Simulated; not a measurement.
Two isomers of C3H9BO: A = `[BH3-][O+]=C(C)C`, B = `BCCOC`.

Isolated molecules relaxed with PBE0-D4/def2-TZVP; ΔE leaves out vibrations. CBS: MP2 limit from def2 TZ/QZ plus the TZ coupled-cluster correction, frozen cores. Functionals use def2-TZVPP. B3LYP here is the variant with VWN-RPA as its local correlation; programs differ in this. One conformer a species, not always the lowest.

**Question.** Which isomer does CCSD(T)/CBS put lower? Give the gap. (Best estimate.)

**Answer.** The calculation gave: A, by 62.2 kJ/mol.

**Question.** Give E(B) − E(A) in kJ/mol with PBE0-D4, CCSD(T)/def2-TZVPP, B3LYP, CCSD(T)/def2-SVP, HF/def2-TZVPP, r2SCAN-D4, LDA (SPW92). (Best estimate.)

**Answer.** Computed: PBE0-D4 68.7, CCSD(T)/def2-TZVPP 66.2, B3LYP 67.7, CCSD(T)/def2-SVP 73.5, HF/def2-TZVPP 37.5, r2SCAN-D4 78.8, LDA (SPW92) 93.4. None reverses the order clearly.

**Question.** Does the order hold for the free energy at 298.15 K (harmonic terms from PBE0-D4)? (Estimate.)

**Answer.** Computed: Yes: G(B) − G(A) = +61.8 kJ/mol, for one conformer each. Modes under 60 cm⁻¹, often nearly free rotors, make the harmonic entropy too high.

Largest T1 diagnostic: 0.015.

From r2SCAN to r2SCAN0 (25 % exact exchange), in def2-TZVPP and without D4, E(B) − E(A) moves by −11.3 kJ/mol. The D4 term adds +3.9 kJ/mol with B3LYP and +2.1 kJ/mol with PBE0; it sums over pairs of atoms, weighted by their polarisabilities, and B3LYP, whose exchange is more repulsive, gets the larger term.

Wall times of runs on species here (14 atoms): PBE0-D4/def2-TZVPP single point (2 runs), 2.3 to 12 s each; CCSD(T)/def2-SVP single point (2 runs), 4.8 to 19 s each; PBE0-D4/def2-TZVP relaxation (2 runs), 18 s to 2.1 min each; PBE0-D4/def2-TZVP vibrational analysis (2 runs), 2.5 to 8.9 min each. They ran on 4 threads of Intel Xeon at 2.5 GHz or Intel Xeon at 2.6 GHz. The hosts were shared, and the program was a development build.
